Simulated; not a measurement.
Consider the substitution at a C–Si bond: `CSC[SiH2]O` + NH₃ → `CSCN` + `O[SiH3]`.

Gas-phase electronic energies from the program, PBE0-D4/def2-TZVP geometries. CCSD(T)/CBS is the MP2 limit (def2-TZVPP, def2-QZVPP) plus CCSD(T) − MP2 in def2-TZVPP, frozen cores. This one scheme is used for every species. DFT in def2-TZVPP. One conformer a species, not always the lowest.

```json
{"species": "`CSC[SiH2]O`", "PBE-D4 energy (Eh)": "-843.56147"}
{"species": "NH₃", "PBE-D4 energy (Eh)": "-56.51101"}
{"species": "`CSCN`", "PBE-D4 energy (Eh)": "-533.08717"}
{"species": "`O[SiH3]`", "PBE-D4 energy (Eh)": "-366.95854"}
```

**Question.** Work out ΔE.

**Answer.** ΔE = (-533.08717) + (-366.95854) − (-843.56147) − (-56.51101) = 0.02677 Eh = +70.3 kJ/mol. CCSD(T)/CBS gives +75.1 kJ/mol.

Largest T1 diagnostic among the species: 0.011.

Leaving LDA and LC-ωPBE aside and taking each functional with its dispersion term where it has one, the values, not all of them listed here, spread over 7.3 kJ/mol, from B2PLYP to B97M-V. LDA lies +3.9 kJ/mol from PBE without D4. From BLYP to BHLYP (50 % exact exchange), in def2-TZVPP and without D4, ΔE moves by +4.5 kJ/mol.

Wall times of runs on species here (4 to 13 atoms): PBE-D4/def2-TZVPP single point (4 runs), 1.1 to 3.6 s each; CCSD(T)/def2-TZVPP single point (4 runs), 1.6 s to 7.8 min each. They ran on 2 to 4 threads of AMD EPYC 7R13 or Arm Neoverse V1 (where recorded). Some hosts were shared, and the program was a development build.
